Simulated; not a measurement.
Computed with an electronic-structure code on PBE0-D4/def2-TZVP structures; ΔE is electronic, products minus reactants. CBS: MP2 limit from def2 TZ/QZ plus the TZ coupled-cluster correction, frozen cores. Functionals use def2-TZVPP. B3LYP here is the variant with VWN-RPA as its local correlation; programs differ in this. Elements past krypton have def2 core potentials. For In outer-core shells are correlated without core-valence functions, which leaves a few kJ/mol of doubt a bond. Each species was taken in one conformer, which may not be the lowest.

Reaction (formal exchange of groups at a C–S bond): `C[S][In]([Cl])[Cl]` + `C#CC=C` → `C#CC(=C)C` + `[SH][In]([Cl])[Cl]`

Problem. Is it downhill or uphill in electronic energy at CCSD(T)/CBS, and by how much? (An estimate is asked.)

Solution. Computed: Downhill: ΔE = -6.7 kcal/mol.

Problem. What do these levels give: revPBE-D4, BLYP-D4, BLYP, B3LYP, CCSD/def2-SVP, SCS-MP2/def2-QZVPP? (Best estimate.)

Solution. The calculation gave: revPBE-D4 -6.0, BLYP-D4 -5.4, BLYP -5.6, B3LYP -6.4, CCSD/def2-SVP -10.1, SCS-MP2/def2-QZVPP -7.0 kcal/mol.

Problem. What do rigid-rotor, harmonic-oscillator terms from PBE0-D4/def2-TZVP frequencies (298.15 K, 1 bar) make of the CCSD(T)/CBS value? (An estimate is asked.)

Solution. The program gave: ΔZPE = -0.9 kcal/mol, ΔH = -7.9 kcal/mol, ΔS = -13 J/(mol·K), ΔG = -7.0 kcal/mol. Modes under 50 cm⁻¹ make the entropy rough.

Largest T1 diagnostic among the species: 0.013.

From PBE to PBE0 (25 % exact exchange), in def2-TZVPP and without D4, ΔE moves by −0.8 kcal/mol. At CCSD(T), def2-SVP lies −3.5 kcal/mol from the extrapolated value and def2-TZVPP −0.9 kcal/mol.

Wall times of runs on species here (5 to 11 atoms): revPBE-D4/def2-TZVPP single point (4 runs), 0.75 to 3.2 s each; PBE0-D4/def2-TZVPP single point (4 runs), 0.9 to 4.4 s each; MP2/def2-QZVPP single point (4 runs), 8 to 37 s each; CCSD(T)/def2-TZVPP single point (4 runs), 16 s to 5.2 min each. They ran on 2 to 4 threads of Arm Neoverse V2 or Intel Xeon Platinum 8259CL (where recorded). Some hosts were shared, and the program was a development build.
